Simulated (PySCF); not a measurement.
Species: C6H13N.
Bonds: N1–C2, C2–C3, C3–C4, C4–C5, C5–C6, C6–C7, C2–C7. Hydrogens: H8, H9 on N1; H10 on C2; H11, H12 on C3; H13, H14 on C4; H15, H16 on C5; H17, H18 on C6; H19, H20 on C7.

Structure optimised with GFN2-xTB, isolated species.

Task: What internal coordinates does the optimisation give?

Result: 
```csv
bond,length (Å),order
N1–C2,1.455,single
"C2–C3, C2–C7",1.532,single
"C3–C4, C6–C7",1.525,single
"C4–C5, C5–C6",1.526,single
"N1–H8, N1–H9",1.015,single
C2–H10,1.097,single
"C3–H11, C7–H19",1.094,single
"C3–H12, C7–H20",1.092,single
"C4–H13, C6–H17",1.092,single
"C4–H14, C6–H18",1.093,single
C5–H15,1.093,single
C5–H16,1.092,single
```

Bonds in one row agree within 0.01 Å and their mean is given. Orders are formal, as drawn. A selection of angles:
```csv
angle,degrees
C2–N1–H8,110.0
H8–N1–H9,107.5
N1–C2–C3,109.2
N1–C2–C7,113.9
N1–C2–H10,106.6
C3–C2–C7,109.7
C3–C2–H10,108.7
C2–C3–C4,110.9
C2–C3–H11,109.0
C2–C3–H12,108.9
C4–C3–H11,109.6
C4–C3–H12,110.6
H11–C3–H12,107.8
C3–C4–C5,110.5
C3–C4–H13,109.8
C3–C4–H14,109.3
C5–C4–H13,110.0
C5–C4–H14,109.3
H13–C4–H14,107.9
C4–C5–C6,110.3
C4–C5–H15,109.4
C4–C5–H16,110.0
H15–C5–H16,107.8
C5–C6–C7,110.4
C6–C7–H20,109.9
```

Dihedral angles: N1–C2–C3–C4 178° (antiperiplanar); C2–C3–C4–C5 58° (synclinal); C3–C4–C5–C6 -58° (synclinal); C4–C5–C6–C7 58° (synclinal); C5–C6–C7–C2 -58° (synclinal); N1–C2–C7–C6 180° (antiperiplanar). The mirror-image conformer, all signs reversed, is as good.

Of the pairs four or more bonds apart, H8···H11 is among the closest relative to their van der Waals radii: 2.46 Å, 103 % of the sum of Bondi's values. N1 (primary amine nitrogen) is pyramidal (angles 110.3°, 110.0° and 107.5°, sum 327.8°, 0.38 Å off the plane of its three neighbours). The 6-membered ring C2–C3–C4–C5–C6–C7 has internal angles of 109.7° to 110.9° (sum 663°, against 720° for a flat polygon); it is puckered, 0.24 Å rms from its mean plane, widest ring torsion 58°.

Not checked by GFN2-xTB frequencies. The numbers are those of one conformer (H–N1–C2–C3 62° and 180°, N1–C2–C3–C4 178°, C2–C3–C4–C5 58°, C3–C4–C5–C6 -58°, C4–C5–C6–C7 58°).

The numbers are calculated, not measured.

The PBE0/pcSseg-1 NMR shielding run behind this (20 atoms in its input) needed 20 s on one thread (processor not recorded).
